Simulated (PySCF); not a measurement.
Isomers of C6H4FI. Computed with PySCF 2.14.0, PBE0-D3(BJ)/def2-SVP geometry optimisation, gas phase, def2 core potentials past Kr. One conformer each; no zero-point energy, no entropy. No frequencies were run at this level. Point groups hold within 0.08 Å.

Question: Rank from lowest to highest electronic energy at this level (kcal/mol).
A. `Fc1ccc(I)cc1`
B. `Fc1ccccc1I`
C. `Fc1cccc(I)c1`

Answer: C (0.0), A (0.0), B (0.6).

Neighbours under 2.5 kcal/mol apart (Fc1cccc(I)c1 and Fc1ccc(I)cc1; Fc1ccc(I)cc1 and Fc1ccccc1I) can change places with a better method, another conformer or zero-point energy.

```json
{"SMILES": "Fc1cccc(I)c1", "E (Eh)": "-627.99674", "E rel (kcal/mol)": "0.0", "dipole (D)": "1.37", "point group": "Cs", "A, B, C (MHz)": "3264, 558.7, 477.0"}
{"SMILES": "Fc1ccc(I)cc1", "E (Eh)": "-627.99668", "E rel (kcal/mol)": "0.0", "dipole (D)": "0.14", "point group": "C2v", "A, B, C (MHz)": "5665, 472.6, 436.2"}
{"SMILES": "Fc1ccccc1I", "E (Eh)": "-627.99582", "E rel (kcal/mol)": "0.6", "dipole (D)": "2.12", "point group": "Cs", "A, B, C (MHz)": "2831, 732.7, 582.1"}
```

Question: As an exercise, what shares would exp(−E/RT) give at 500 K from these electronic energies alone (no entropy, no degeneracies)?

Answer: RT = 0.994 kcal/mol: Fc1cccc(I)c1 39.7 %, Fc1ccc(I)cc1 38.2 %, Fc1ccccc1I 22.1 %.

Timing: 3 timed runs behind this (PBE0-D3(BJ)/def2-SVP geometry optimisation; inputs of 12 atoms) needed 76 s to 2.8 min of wall time each, on one thread of various Arm Neoverse processors. The hosts were shared, so the times are rough.
